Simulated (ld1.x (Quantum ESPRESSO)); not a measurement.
## PBE TM dataset for caesium (Cs), scalar-relativistic all-electron reference.

Cs, norm-conserving Troullier–Martins (Kleinman–Bylander form), made with ld1.x (Quantum ESPRESSO) 7.5 (PBE, scalar-relativistic). Core [Kr] 4d10, reference 5s2 5p6 5d0 6s1 6p0. Waves: 5s (bound): rc 2.55 bohr; 5p (bound): rc 2.70 bohr; 5d (bound, empty): rc 4.20 bohr. Local part: the d channel. Core correction: none.

Occupied shells without a wave of their own: 6s. They enter only through the test configuration that unscreens the potential.

Problem. Does the generator finish with these settings?

Solution. No. ld1.x (Quantum ESPRESSO) 7.5 stopped with "run_pseudo: Errors in PS-KS equation": the pseudo-atom solver did not find the valence states with the expected number of nodes, which is the usual sign of a ghost state. Before that it printed "Warning: n=2, l=0 expected 1 nodes, found 2".

Run time: the calculation behind this lasted 0.51 s of wall time on one thread (processor not recorded).
